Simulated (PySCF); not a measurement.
Constitutional and geometric isomers with formula CH8Si3. Gas-phase values, no solvent. One relaxed conformer stands for each flexible species; it need not be the lowest. Strings in code marks are SMILES.

All values below come from PySCF with PBE0-D3(BJ)/def2-TZVP. All candidates: neutral, multiplicity 1. 

The dipole moment comes out as 1.26 D and the LUMO is -1.58 eV. The HOMO is -5.72 eV.

Problem. Identify which member has these values.
A) `C[Si](=[SiH2])[SiH3]`
B) `[SiH3]/C=[SiH]\[SiH3]`
C) `[SiH2]=C([SiH3])[SiH3]`
D) `C=[Si]([SiH3])[SiH3]`

Solution. A, `C[Si](=[SiH2])[SiH3]`. The others give `[SiH2]=C([SiH3])[SiH3]`: 2.10 D, -1.96 eV, -7.11 eV; `[SiH3]/C=[SiH]\[SiH3]`: 1.52 D, -1.98 eV, -6.83 eV; `C=[Si]([SiH3])[SiH3]`: 0.51 D, -1.72 eV, -6.64 eV
